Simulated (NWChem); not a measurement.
|  | SMILES | formula | geometry optimised at |
|---|---|---|---|
| A | C[Se][SiH3] | CH6SeSi | B3LYP/6-31G* (spherical d) |
| B | NB(Br)Br | BNH2Br2 | PBE0/def2-SVP |
| C | [SiH3][Be][CH3] | CH6BeSi | B3LYP/6-31G* (spherical d) |
| D | FB(Br)N | BNH2BrF | PBE0/def2-SVP |

Task: Rank by lowest singlet excitation energy, lowest first, as NWChem gives it at B3LYP/def2-SVPD, TDA. Flexible species stand in one conformer each, which need not be the lowest.

Result: A (4.70 eV), C (5.35 eV), B (6.10 eV), D (6.87 eV)
